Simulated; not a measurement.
Input (SVWN5/def2-TZVP):

Input:
```yaml
crystal:
  periodic: [false, false, false]
  atoms:
    - {symbol: Pb, position_ang: [-0.00000000, -0.00000000, -0.20489551]}
    - {symbol: F, position_ang: [0.00000000, 0.00000000, 1.86682576]}
basis:
  gaussian:
    orbitals: def2-TZVP
hamiltonian:
  xc: {name: SVWN5}
magnetization: {spin_polarized: true, initial_magnetization: 1}
relax: {f_tol: 0.003, max_steps: 100}
```

Output:

```
Functional definition: SVWN5
integrals: 0.01 GiB planned
538 factors; their error is unknown
mean field: 0.18 GiB planned
mean field evaluation 1: about -7939.2707 eV, gradient 3.2e1 eV
mean field evaluation 2: about -7781.5703 eV, gradient 1.6e2 eV
mean field evaluation 4: about -7942.4791 eV, gradient 7.1e0 eV
mean field evaluation 8: about -7942.6337 eV, gradient 2.3e0 eV
mean field evaluation 16: about -7942.6614 eV, gradient 6.0e-4 eV
mean field evaluation 32: about -7942.6613 eV, gradient 6.5e-2 eV
mean field -7942.66138746 eV, -291.8874222598 hartree, gradient 2.6e-5 eV, S^2 0.750836; 2 other end points of the search recorded, 0 dependent functions left out
the calculation of the forces begins
reference -7942.66141896 eV, -291.8874234175 hartree; 16, 15 occupied and 65, 66 virtual orbitals, 538 factors
relax step   1: F+E_penalty+E_count = -7942.66138746 eV  Δ(F+E_penalty+E_count) = +0.000e0 eV  max|allowed force component| = 4.894e-1 eV/Å  Δτ_max = 0.0000 Å  (111 SCF iters, accepted)
these checks for a lower state are left out or cut short: starts, cluster_reference, orbital_swaps, neighbouring_geometries, increment
integrals: 0.01 GiB planned
538 factors; their error is unknown
mean field: 0.18 GiB planned
mean field -7942.66857620 eV, -291.8876864410 hartree, gradient 2.0e-5 eV, S^2 0.750811; 0 other end points of the search recorded, 0 dependent functions left out
the calculation of the forces begins
reference -7942.66860769 eV, -291.8876875983 hartree; 16, 15 occupied and 65, 66 virtual orbitals, 538 factors
relax step   2: F+E_penalty+E_count = -7942.66857620 eV  Δ(F+E_penalty+E_count) = -7.189e-3 eV  max|allowed force component| = 5.513e-2 eV/Å  Δτ_max = 0.0160 Å  (30 SCF iters, accepted)
these checks for a lower state are left out or cut short: starts, cluster_reference, orbital_swaps, neighbouring_geometries, increment
integrals: 0.01 GiB planned
538 factors; their error is unknown
mean field: 0.18 GiB planned
mean field -7942.66865936 eV, -291.8876894974 hartree, gradient 1.8e-5 eV, S^2 0.750813; 0 other end points of the search recorded, 0 dependent functions left out
the calculation of the forces begins
reference -7942.66869085 eV, -291.8876906547 hartree; 16, 15 occupied and 65, 66 virtual orbitals, 538 factors
relax step   3: F+E_penalty+E_count = -7942.66865936 eV  Δ(F+E_penalty+E_count) = -8.317e-5 eV  max|allowed force component| = 3.784e-4 eV/Å  Δτ_max = 0.0015 Å  (32 SCF iters, accepted)
integrals: 0.01 GiB planned
538 factors; their error is unknown
mean field: 0.18 GiB planned
mean field evaluation 64: about -7942.6687 eV, gradient 3.4e-5 eV
mean field -7942.66865936 eV, -291.8876894974 hartree, gradient 3.4e-5 eV, S^2 0.750813; 2 other end points of the search recorded, 0 dependent functions left out
the calculation of the forces begins
reference -7942.66869085 eV, -291.8876906547 hartree; 16, 15 occupied and 65, 66 virtual orbitals, 538 factors
Total energy: -7942.66869085 eV, -291.8876906547 hartree
Atom 0 at     0.000000    -0.000000    -0.190394 Å, force     0.000000    -0.000000     0.000378 eV/Å
Atom 1 at    -0.000000     0.000000     1.852324 Å, force    -0.000000     0.000000    -0.000378 eV/Å
Dipole moment:    -0.000000     0.000000    -0.668643 e Å
```
